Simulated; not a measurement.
Results of a calculation; reference values are marked as such.
Species: Pm I. Configuration: [Xe] 4f5 6s2. Code: a radial shooting solver on a logarithmic mesh with Libxc functionals. Model: Dirac Kohn-Sham, AM05, spin-unpolarised, spherical densities, point nucleus; open shells fill j = l - 1/2 first.

Normalised radial functions P(r) = r R(r) (large component), r in bohr:

r	4d5/2	5p3/2	4f5/2
0.001785	0.0000	0.0016	0.0000
0.002839	0.0001	0.0037	0.0000
0.004516	0.0004	0.0088	0.0000
0.007182	0.0014	0.0199	0.0000
0.01142	0.0050	0.0432	0.0000
0.01817	0.0174	0.0861	0.0002
0.02889	0.0560	0.1499	0.0010
0.04595	0.1603	0.2034	0.0051
0.07367	0.3871	0.1524	0.0229
0.1172	0.6824	-0.0838	0.0854
0.1863	0.6895	-0.2968	0.2554
0.2963	-0.0712	-0.0197	0.5737
0.4713	-1.1326	0.4393	0.9040
0.7496	-1.2061	0.0354	0.9577
1.192	-0.4942	-0.7610	0.7066
1.896	-0.0741	-0.7637	0.3861
3.016	-0.0029	-0.2808	0.1607
4.796	0.0000	-0.0382	0.0542
7.689	0.0000	-0.0012	0.0120
12.23	0.0000	0.0000	0.0014

4d5/2: eigenvalue -120.38 eV, 1 radial node at r = 0.288 bohr, <r> = 0.693 bohr, 90 % of the charge inside 1.04 bohr. 5p3/2: eigenvalue -21.625 eV, 3 radial nodes at r = 0.102, 0.301, 0.764 bohr, <r> = 1.73 bohr, 90 % of the charge inside 2.54 bohr. 4f5/2: eigenvalue -2.296 eV, 0 radial nodes, <r> = 1.06 bohr, 90 % of the charge inside 1.88 bohr.

Cost: the calculation behind this took 0.28 s (wall time) on one thread (processor not recorded).
